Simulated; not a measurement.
Reactions of C₃H₉BO, SMILES `CC(C)BO`.

Computed with an electronic-structure code on PBE0-D4/def2-TZVP structures; ΔE is electronic, products minus reactants. CCSD(T)/CBS adds triple-zeta CCSD(T) − MP2 to the extrapolated MP2 energy (def2 sets, frozen cores). This one scheme is used for every species. Elements past krypton have def2 core potentials. For Hf outer-core shells are correlated without core-valence functions, which leaves a few kJ/mol of doubt a bond. Each species was taken in one conformer, which may not be the lowest.

(1) Order these by ΔE at CCSD(T)/CBS, lowest first. (Best estimate.)
A. `CC(C)BO` + `[OH][Hf]([OH])([OH])[F]` → `CC(C)[O][Hf]([OH])([OH])[F]` + `BO`
B. `CC(C)BO` + CH₃SH → `CSBO` + propane
C. `CC(C)BO` + `[CH3][AlH][OH]` → `BC(C)C` + `[CH3][Al]([OH])[OH]`
D. `CC(C)BO` + `Cl[SiH]1[SiH2][SiH2]1` → `C[Si@@H]1[SiH2][Si@@H]1Cl` + `CCBO`
E. `CC(C)BO` + CH₃OH → `COBO` + propane
F. `CC(C)BO` + `[SiH3][CH]1[NH][AlH]1` → `C[N]1[AlH][CH]1[SiH3]` + `CCBO`
G. `CC(C)BO` + `C=C(N)S` → `C=C(N)SBO` + propane

Largest T1 diagnostic: 0.015, for `[OH][Hf]([OH])([OH])[F]`.

## Answers

(1) E (-145.7 kJ/mol), G (-99.4 kJ/mol), B (-78.8 kJ/mol), D (-42.7 kJ/mol), C (+2.9 kJ/mol), F (+18.3 kJ/mol), A (+53.4 kJ/mol).

Wall times of runs on species here: PBE0-D4/def2-TZVP vibrational analysis (16 runs), 7.5 s to 5.3 min each. They ran on 2 to 4 threads of various Arm Neoverse and Intel Xeon processors (where recorded). Some shared hosts; development build.
